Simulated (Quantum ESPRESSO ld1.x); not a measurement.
The numbers below are computed, except where a source is named.
At XXIV, configuration [Kr] 4d10 4f14 5s2.

Code: ld1.x of Quantum ESPRESSO 7.5. Model: scalar-relativistic Kohn-Sham, LDA (Slater exchange, VWN5 correlation), spin-polarised, spherical densities, point nucleus.

Energy parts (eV):
part                      energy
total                  -616213.9
kinetic                 705025.3
electron-nucleus      -1508732.4
Hartree                 197762.3
exchange-correlation    -10269.0

Orbitals (lengths in bohr, moments of r in powers of bohr; r(90%) holds 90 % of the orbital's charge):
| orbital | occ. | eigenvalue (eV) | r(90%) |
|---|---|---|---|
| 1s | 2 | -96463.5 | 0.0281 |
| 2s | 2 | -17964.9 | 0.100 |
| 2p | 6 | -15368.2 | 0.0961 |
| 3s | 2 | -4809.00 | 0.243 |
| 3p | 6 | -4072.26 | 0.252 |
| 3d | 10 | -3357.10 | 0.236 |
| 4s | 2 | -1551.90 | 0.517 |
| 4p | 6 | -1308.78 | 0.556 |
| 4d | 10 | -1038.93 | 0.592 |
| 4f | 14 | -743.417 | 0.621 |
| 5s | 2 | -690.721 | 1.00 |

The highest occupied level is 5s at -690.72 eV. For comparison, the ionisation energy in NIST's Atomic Spectra Database is 720 eV (theoretical). In exact Kohn-Sham theory the highest level is minus the ionisation energy, but local and semilocal functionals leave it too shallow, through self-interaction and a potential that decays too fast; potentials with the right tail come closer.

Beside tabulated values, note that scalar-relativistic runs lack spin-orbit coupling.

Timing: the calculation behind this needed 0.96 s (wall time) on one thread (processor not recorded).
